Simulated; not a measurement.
Species: Ne2+. Configuration: [He] 2s1.5 2p4 3d0.5 (fractional occupations, a model configuration). Method: scalar-relativistic Kohn-Sham, LDA (Slater exchange, Perdew-Wang correlation), spin-polarised, spherical densities, finite nucleus; open shells are filled with parallel spins first; Fermi nuclear charge, rms radius 3.0055 fm; computed with a radial shooting solver on a logarithmic mesh with Libxc functionals.

Normalised radial functions P(r) = r R(r), r in bohr:

r	3s up
0.007263	0.0375
0.009307	0.0471
0.01193	0.0587
0.01528	0.0726
0.01943	0.0884
0.0249	0.1069
0.0319	0.1270
0.04088	0.1476
0.05239	0.1662
0.0666	0.1790
0.08535	0.1818
0.1094	0.1676
0.1402	0.1296
0.1796	0.0626
0.2283	-0.0301
0.2926	-0.1456
0.3749	-0.2592
0.4805	-0.3352
0.6108	-0.3344
0.7827	-0.2269
1.003	-0.0108
1.285	0.2695
1.647	0.5285
2.094	0.6703
2.683	0.6529
3.438	0.4890
4.406	0.2709
5.646	0.1036
7.178	0.0264
9.198	0.0037
11.79	0.0002

3s up (empty): eigenvalue -19.885 eV, 2 radial nodes at r = 0.213, 1.01 bohr, <r> = 2.63 bohr, 90 % of the charge inside 3.91 bohr.

Timing: the run behind this took 0.11 s of wall time on one thread (processor not recorded).
